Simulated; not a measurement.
Fr78+, configuration [He] 2s2 2p5.

All-electron calculation, non-relativistic Kohn-Sham, LB94 model potential, spin-polarised, spherical densities, point nucleus; open shells are filled with parallel spins first (spin-orbit coupling, left out, can overturn this in heavy ions); relativity is left out, which matters for an element this heavy. Program: a radial shooting solver on a logarithmic mesh with Libxc functionals.

Energy parts (eV):
kinetic: 369606.71
electron-nucleus: -755476.54
Hartree: 19894.43
(The LB94 potential has no energy functional, so no total or exchange-correlation energy is given.)

Orbitals (lengths in bohr, moments of r in powers of bohr; r(90%) holds 90 % of the orbital's charge):
| orbital | occ. | eigenvalue (eV) | <r^4> | r(90%) | <r> |
|---|---|---|---|---|---|
| 1s up | 1 | -97572.67 | 4.068e-07 | 0.0308 | 0.01736 |
| 1s down | 1 | -97576.21 | 4.065e-07 | 0.0308 | 0.01736 |
| 2s up | 1 | -22705.89 | 0.00005877 | 0.109 | 0.07151 |
| 2s down | 1 | -22679.96 | 0.00005887 | 0.109 | 0.07154 |
| 2p up | 3 | -22319.95 | 0.00003599 | 0.0966 | 0.06020 |
| 2p down | 2 | -22293.23 | 0.00003604 | 0.0967 | 0.06021 |

The highest occupied level is 2p down at -22293 eV. The spin density at the nucleus is 4.39 e/bohr^3 (1s -23.74, 2s 28.14). For comparison, the ionisation energy in NIST's Atomic Spectra Database is 22730 eV (theoretical). In exact Kohn-Sham theory the highest level is minus the ionisation energy, but local and semilocal functionals leave it too shallow, through self-interaction and a potential that decays too fast; potentials with the right tail come closer. Summed over all electrons, <r^2> = 0.03458 bohr^2, which gives a Langevin (diamagnetic) susceptibility term of -0.0274 x 10^-6 cm^3/mol. The electron density at the nucleus is 4.628e+05 e/bohr^3.

Time and hardware: the run behind this took 0.11 s of wall time on one thread (processor not recorded).
